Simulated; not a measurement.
Hg+, configuration [Xe] 4f14 5d10 6s1.

All-electron calculation, Dirac Kohn-Sham, PBE, spin-unpolarised, spherical densities, point nucleus. Program: a radial shooting solver on a logarithmic mesh with Libxc functionals.

Energy parts (hartree):
part                       energy
total                 -19661.7610
kinetic                22694.1532
electron-nucleus      -49590.9164
Hartree                 7608.4912
exchange-correlation    -373.4890

Orbitals (lengths in bohr, moments of r in powers of bohr):
orbital  occ.  eigenvalue (hartree)       <r^4>  small-component weight
1s1/2       2             -3052.300   3.990e-07                9.27e-02
2s1/2       2             -540.7761  0.00005783                2.13e-02
2p1/2       2             -518.7582  0.00003430                2.14e-02
2p3/2       4             -447.1672  0.00005386                1.89e-02
3s1/2       2             -128.5647    0.002098                7.12e-03
3p1/2       2             -118.6706    0.001827                7.06e-03
3p3/2       4             -102.8127    0.002547                6.36e-03
3d3/2       4             -86.47586    0.001683                6.24e-03
3d5/2       6             -83.07897    0.001859                6.05e-03
4s1/2       2             -28.52557     0.04677                2.43e-03
4p1/2       2             -24.28691     0.04977                2.33e-03
4p3/2       4             -20.45800     0.06864                2.06e-03
4d3/2       4             -13.54261     0.08119                1.86e-03
4d5/2       6             -12.82895     0.08946                1.79e-03
4f5/2       6              -3.93131      0.1555                1.42e-03
4f7/2       8              -3.77725      0.1647                1.39e-03
5s1/2       2              -4.66524       1.213                6.22e-04
5p1/2       2              -3.26910       1.715                5.36e-04
5p3/2       4              -2.59856       2.539                4.50e-04
5d3/2       4              -0.73454       10.90                2.56e-04
5d5/2       6              -0.66571       13.14                2.36e-04
6s1/2       1              -0.54093       80.04                8.04e-05
6p1/2       0              -0.30699       222.5                4.68e-05
6p3/2       0              -0.26269       338.4                3.70e-05

The highest occupied level is 6s1/2 at -14.719 eV. The density falls to 0.001 e/bohr^3 at r = 3.90 bohr. For comparison, the ionisation energy in NIST's Atomic Spectra Database is 18.757 eV (measured). In exact Kohn-Sham theory the highest level is minus the ionisation energy, but local and semilocal functionals leave it too shallow, through self-interaction and a potential that decays too fast; potentials with the right tail come closer.

Beside tabulated values, note that spin-unpolarised runs miss the spin-polarisation part of the exchange energy of open shells.

The calculation behind this took 0.23 s of wall time on one thread (processor not recorded).
